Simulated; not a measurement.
Consider the ligand exchange at the Si–C bond: `CC(F)[SiH2][CH2][InH2]` + H–F → `CC(F)[SiH2]F` + `[CH3][InH2]`.

Program: an electronic-structure code. Geometries: PBE0-D4/def2-TZVP. ΔE: electronic, gas phase. CCSD(T)/CBS is the MP2 limit (def2-TZVPP, def2-QZVPP) plus CCSD(T) − MP2 in def2-TZVPP, frozen cores. This one scheme is used for every species. Functionals use def2-TZVPP. Elements past krypton have def2 core potentials. For In outer-core shells are correlated without core-valence functions, which leaves a few kJ/mol of doubt a bond. One conformer a species, not always the lowest. Close contacts that the SMILES don't draw, and that count in the energies: In···F 2.49 Å in `CC(F)[SiH2][CH2][InH2]`.

Problem. Is it downhill or uphill in electronic energy at CCSD(T)/CBS, and by how much? (An estimate is asked.)

Solution. The program gave: Downhill: ΔE = -0.77 eV.

Problem. What do these levels give: PBE-D4, ωB97X-V, ωB97M-V, PBE, HF/def2-TZVPP, HF/def2-QZVPP? (Estimate.)

Solution. The calculation gave: PBE-D4 -0.83, ωB97X-V -0.92, ωB97M-V -0.89, PBE -0.96, HF/def2-TZVPP -1.30, HF/def2-QZVPP -1.32 eV.

Largest T1 diagnostic among the species: 0.013.

The D4 term adds +0.21 eV with B3LYP and +0.12 eV with PBE0; it sums over pairs of atoms, weighted by their polarisabilities, and B3LYP, whose exchange is more repulsive, gets the larger term. In def2-TZVPP, CCSD(T) changes the Hartree–Fock value by +0.47 eV (the triples alone add +0.07 eV) and MP2 changes it by +0.49 eV.

B3LYP here is the variant with VWN-RPA as its local correlation; programs differ in this.

Wall times of runs on species here (2 to 16 atoms): CCSD(T)/def2-QZVPP single point, 0.75 s on 2 threads; PBE0-D4/def2-TZVP vibrational analysis (3 runs), 1.2 s to 1.9 min each on 2 threads, plus one NVIDIA H100 GPU for one of the runs. The processor was AMD EPYC 7R13 (where recorded). Some hosts and some GPUs were shared, so the times are rough. The program was a development build.
